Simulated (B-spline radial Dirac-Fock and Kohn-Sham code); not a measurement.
# Energy-loss ionisation edge M3 of Ts

System: atomic tennessine in the configuration 1s2 2s2 2p6 3s2 3p6 3d10 4s2 4p6 4d10 4f14 5s2 5p6 5d10 5f14 6s2 6p6 6d10 7s2 7p5 (predicted ground configuration). Calculated with a radial finite-basis atomic code, using the first Born approximation with generalised oscillator strengths from a Dirac-Hartree-Slater potential (longitudinal and transverse terms; continuum final states only, so no white lines or fine structure). The edge is taken at 8362.4 eV (orbital energy of the model).

The run's input, task.json:

```json
{"items": [{
  "Z": 117,
  "q": 0,
  "cfg": [[1, 0, 2], [2, 0, 2], [2, 1, 6], [3, 0, 2], [3, 1, 6], [3, 2, 10], [4, 0, 2], [4, 1, 6], [4, 2, 10], [4, 3, 14], [5, 0, 2], [5, 1, 6], [5, 2, 10], [5, 3, 14], [6, 0, 2], [6, 1, 6], [6, 2, 10], [7, 0, 2], [7, 1, 5]],
  "A": 294,
  "rrms": 6.1289,
  "do": "eels",
  "beams": [[60, 50], [60, 100], [80, 5], [80, 100], [100, 5], [100, 10], [100, 50], [100, 100], [120, 50], [120, 100], [200, 5], [200, 50], [200, 100], [300, 100]]
}]}
```

Command: `python xray2_run.py task.json out`

Generalised oscillator strength df/dE of the whole subshell in 10⁻³ per eV, against momentum transfer:

```
q (1/a₀)  1 eV above  6 eV above  250 eV above  300 eV above
  0.0400       0.240       0.318         0.309         0.306
  0.0527       0.240       0.318         0.309         0.306
  0.0695       0.240       0.318         0.309         0.306
  0.0916       0.240       0.318         0.309         0.306
   0.121       0.240       0.318         0.309         0.306
   0.159       0.240       0.318         0.309         0.306
   0.210       0.240       0.318         0.309         0.306
   0.277       0.240       0.318         0.309         0.306
   0.365       0.240       0.318         0.309         0.306
   0.481       0.240       0.318         0.309         0.306
   0.634       0.240       0.318         0.309         0.306
   0.836       0.239       0.318         0.309         0.306
    1.10       0.239       0.318         0.309         0.306
    1.45       0.239       0.318         0.310         0.306
    1.91       0.238       0.317         0.310         0.307
    2.52       0.237       0.317         0.311         0.308
    3.33       0.234       0.316         0.313         0.309
    4.39       0.230       0.314         0.316         0.312
    5.78       0.224       0.311         0.322         0.318
    7.62       0.211       0.304         0.331         0.327
    10.0       0.191       0.291         0.344         0.341
    13.2       0.158       0.265         0.350         0.347
    17.5       0.111       0.214         0.317         0.316
    23.0      0.0606       0.136         0.217         0.218
    30.3      0.0229      0.0593        0.0955        0.0963
    40.0     0.00649      0.0169        0.0265        0.0267
```

As q goes to zero the values tend to the optical oscillator strength. At 300 eV above the edge the largest value on this grid is at q = 13.2 per a₀; a free electron at rest would take up the loss of 8662 eV at q = 25.2 per a₀, where the Bethe ridge forms once the loss is well above the edge energy.
